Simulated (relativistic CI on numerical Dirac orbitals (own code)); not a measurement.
Calculated levels, Ds¹²⁺

Method of calculation: Dirac-Coulomb-Breit CI, KLI orbitals optimised for each configuration, model QED (radiative potential, 1s self-energy scaled to tabulated hydrogen-like ionisation energies), unscaled Slater integrals (own radial code, finite nucleus).

Configurations in the expansion (outside the closed core [Xe] 4f14 5d10): 5f12 6s2 6p6, 5f14 6s2 6p4, 5f13 6s2 6p5, 5f12 6s2 6p5 6d, 5f14 6p6, 5f14 6s 6p5, 5f13 6s 6p6, 5f13 6s2 6p4 6d, 5f12 6s2 6p5 6f, 5f13 6s2 6p4 7s, 5f12 6s 6p6 6d, 5f11 6s2 6p6 6d, 5f12 6s2 6p5 7s, 5f13 6s 6p5 6d, 5f13 6s2 6p4 7p, 5f13 6p6 7s. Levels of other configurations are missing.

| No. | Configuration | Term | J | E (eV) | % | Next component (%) | Landé g | jj configuration (%) |
| --- | --- | --- | --- | --- | --- | --- | --- | --- |
| 41 | 5f13 6s2 6p4 6d | 3F° | 2 | 71.5679 | 40 | 21 3D° | 0.911 | 5f7/2^7 6p3/2^2 6d3/2 (94) |
| 42 | 5f13 6s2 6p5 | 3G | 3 | 71.7820 | 74 | 18 1F | 0.820 | 5f5/2^5 5f7/2^8 6p1/2 6p3/2^4 (99) |
| 43 | 5f13 6s2 6p4 6d | 5G° | 6 | 71.7906 | 30 | 29 3H° | 1.181 | 5f7/2^7 6p3/2^2 6d3/2 (92) |
| 44 | 5f13 6s2 6p4 6d | 3D° | 1 | 72.0137 | 39 | 22 3P° | 0.983 | 5f7/2^7 6p3/2^2 6d3/2 (92) |
| 45 | 5f13 6s2 6p4 6d | 3G° | 5 | 72.0634 | 29 | 21 3H° | 1.146 | 5f7/2^7 6p3/2^2 6d3/2 (92) |
| 46 | 5f13 6s2 6p4 6d | 3D° | 2 | 72.3125 | 23 | 21 3P° | 1.162 | 5f7/2^7 6p3/2^2 6d3/2 (95) |
| 47 | 5f13 6s2 6p4 6d | 3G° | 4 | 72.5751 | 28 | 19 3F° | 1.093 | 5f7/2^7 6p3/2^2 6d3/2 (87) |
| 48 | 5f13 6s2 6p4 6d | 3F° | 3 | 72.8211 | 27 | 17 3G° | 1.079 | 5f7/2^7 6p3/2^2 6d3/2 (87) |
| 49 | 5f13 6s2 6p4 6d | 3P° | 2 | 73.5316 | 45 | 21 3D° | 1.294 | 5f7/2^7 6p3/2^2 6d3/2 (84) |
| 50 | 5f13 6s2 6p5 | 3F | 2 | 73.8984 | 40 | 36 1D | 0.900 | 5f5/2^5 5f7/2^8 6p1/2 6p3/2^4 (98) |
| 51 | 5f13 6s2 6p4 6d | 3I° | 7 | 74.2264 | 57 | 35 5H° | 1.187 | 5f7/2^7 6p3/2^2 6d5/2 (96) |
| 52 | 5f13 6s2 6p4 6d | 5I° | 8 | 74.4833 | 70 | 29 3K° | 1.212 | 5f7/2^7 6p3/2^2 6d5/2 (99) |
| 53 | 5f13 6s2 6p4 6d | 3G° | 3 | 74.7213 | 37 | 22 5G° | 0.824 | 5f5/2^5 5f7/2^8 6p3/2^2 6d3/2 (92) |
| 54 | 5f13 6s2 6p4 6d | 3H° | 5 | 74.8134 | 35 | 25 1H° | 1.066 | 5f7/2^7 6p3/2^2 6d3/2 (80) |
| 55 | 5f13 6s2 6p4 6d | 3D° | 3 | 75.1642 | 24 | 22 3F° | 1.226 | 5f7/2^7 6p3/2^2 6d5/2 (59) |
| 56 | 5f13 6s2 6p4 6d | 3P° | 1 | 75.3020 | 45 | 17 3D° | 1.375 | 5f7/2^7 6p3/2^2 6d5/2 (83) |
| 57 | 5f13 6s2 6p4 6d | 3F° | 2 | 75.3318 | 25 | 19 5G° | 1.056 | 5f5/2^5 5f7/2^8 6p3/2^2 6d3/2 (56) |
| 58 | 5f13 6s2 6p4 6d | 3F° | 4 | 75.3469 | 39 | 21 1G° | 1.181 | 5f7/2^7 6p3/2^2 6d5/2 (87) |
| 59 | 5f13 6s2 6p4 6d | 3H° | 6 | 75.3578 | 43 | 29 5G° | 1.177 | 5f7/2^7 6p3/2^2 6d5/2 (91) |
| 60 | 5f13 6s2 6p4 6d | 3D° | 1 | 75.5736 | 29 | 22 5P° | 1.301 | 5f7/2^7 6p3/2^2 6d5/2 (58) |
| 61 | 5f13 6s2 6p4 6d | 3F° | 2 | 75.6325 | 25 | 24 5G° | 0.923 | 5f5/2^5 5f7/2^8 6p3/2^2 6d3/2 (71) |
| 62 | 5f13 6s2 6p4 6d | 3H° | 4 | 75.7028 | 27 | 22 5H° | 0.964 | 5f5/2^5 5f7/2^8 6p3/2^2 6d3/2 (83) |
| 63 | 5f13 6s2 6p4 6d | 3P° | 0 | 75.7076 | 52 | 29 5D° |  | 5f7/2^7 6p3/2^2 6d5/2 (85) |
| 64 | 5f13 6s2 6p4 6d | 3D° | 2 | 75.8190 | 33 | 26 3P° | 1.236 | 5f7/2^7 6p3/2^2 6d5/2 (93) |
| 65 | 5f13 6s2 6p4 6d | 3G° | 5 | 75.8787 | 41 | 21 5F° | 1.179 | 5f7/2^7 6p3/2^2 6d5/2 (85) |
| 66 | 5f13 6s2 6p4 6d | 3D° | 3 | 75.8940 | 34 | 30 3F° | 1.179 | 5f7/2^7 6p3/2^2 6d3/2 (82) |
| 67 | 5f13 6s2 6p4 6d | 5H° | 7 | 76.0094 | 57 | 37 3I° | 1.216 | 5f7/2^7 6p3/2^2 6d5/2 (99) |
| 68 | 5f13 6s2 6p4 6d | 3H° | 6 | 76.1811 | 46 | 38 5G° | 1.219 | 5f7/2^7 6p3/2^2 6d5/2 (97) |
| 69 | 5f13 6s2 6p4 6d | 3G° | 4 | 76.2808 | 36 | 22 3F° | 1.100 | 5f7/2^7 6p3/2^2 6d3/2 (42) |
| 70 | 5f13 6s2 6p4 6d | 3F° | 2 | 76.3693 | 27 | 22 5G° | 0.859 | 5f5/2^5 5f7/2^8 6p3/2^2 6d3/2 (90) |
| 71 | 5f13 6s2 6p4 6d | 3F° | 3 | 76.4313 | 26 | 22 3D° | 1.142 | 5f7/2^7 6p3/2^2 6d5/2 (61) |
| 72 | 5f13 6s2 6p4 6d | 3P° | 1 | 76.4646 | 24 | 22 3D° | 1.004 | 5f5/2^5 5f7/2^8 6p3/2^2 6d3/2 (85) |
| 73 | 5f13 6s2 6p4 6d | 3F° | 4 | 76.5121 | 24 | 21 1G° | 1.084 | 5f5/2^5 5f7/2^8 6p3/2^2 6d3/2 (56) |
| 74 | 5f13 6s2 6p4 6d | 3H° | 5 | 76.5371 | 21 | 21 3G° | 1.074 | 5f5/2^5 5f7/2^8 6p3/2^2 6d3/2 (54) |
| 75 | 5f13 6s2 6p4 6d | 3P° | 0 | 76.5734 | 50 | 36 5D° |  | 5f5/2^5 5f7/2^8 6p3/2^2 6d3/2 (80) |
| 76 | 5f13 6s2 6p4 6d | 3D° | 3 | 76.5777 | 34 | 27 3F° | 1.191 | 5f7/2^7 6p3/2^2 6d5/2 (83) |
| 77 | 5f13 6s2 6p4 6d | 3F° | 4 | 76.5915 | 36 | 18 1G° | 1.156 | 5f7/2^7 6p3/2^2 6d5/2 (60) |
| 78 | 5f13 6s2 6p4 6d | 3G° | 5 | 76.9985 | 36 | 16 3H° | 1.144 | 5f7/2^7 6p3/2^2 6d5/2 (61) |
| 79 | 5f13 6s2 6p4 6d | 5F° | 1 | 77.1067 | 38 | 37 3D° | 0.507 | 5f5/2^5 5f7/2^8 6p3/2^2 6d3/2 (84) |
| 80 | 5f13 6s2 6p4 6d | 3F° | 3 | 77.2105 | 20 | 20 3D° | 1.070 | 5f5/2^5 5f7/2^8 6p3/2^2 6d3/2 (66) |
| 81 | 5f13 6s2 6p4 6d | 5F° | 2 | 77.2172 | 28 | 20 3F° | 1.020 | 5f5/2^5 5f7/2^8 6p3/2^2 6d3/2 (83) |
| 82 | 5f13 6s2 6p4 6d | 3I° | 6 | 77.2302 | 27 | 22 3K° | 1.018 | 5f5/2^5 5f7/2^8 6p3/2^2 6d3/2 (94) |
| 83 | 5f13 6s2 6p4 6d | 3F° | 4 | 77.5191 | 41 | 24 3G° | 1.177 | 5f7/2^7 6p3/2^2 6d5/2 (85) |
| 84 | 5f13 6s2 6p4 6d | 3G° | 3 | 77.7560 | 26 | 15 3F° | 1.004 | 5f5/2^5 5f7/2^8 6p3/2^2 6d3/2 (82) |
| 85 | 5f13 6s2 6p4 6d | 3H° | 4 | 77.7781 | 29 | 22 3F° | 1.026 | 5f5/2^5 5f7/2^8 6p3/2^2 6d3/2 (88) |

Energies count from the lowest computed level; ° marks odd parity. Filled j subshells are mostly left out of the jj labels.

The mean weight of the leading LS term, summed over parents, in these 45 levels is 36 %, and that of the leading jj configuration (from the same eigenvectors) 82 %, so jj coupling describes them better and the LS labels are nominal.

At this charge transitions that keep the count of f electrons are usually good to a few per cent. Levels and lines within the n = 5 or 6 shells can be off by up to 10 % or somewhat more, and those that change n by about 2 %, since core polarisation is missing. Levels that differ in their count of f electrons can be misplaced by several ten thousand cm⁻¹, since the correlation energy of f electrons is missing or only estimated; rates across such gaps can be off by orders of magnitude. The computed lowest level isn't the tabulated ground level, which NIST ASD gives as 5f12 3H6; for such ions that label comes from theory and may be the wrong one.

LS names give the leading component of a level, which can be under half, so a name can repeat, a term be missing and a line seem to break the LS rules.

Cost: the run behind this took 2.2 s of wall time on one thread (processor not recorded).
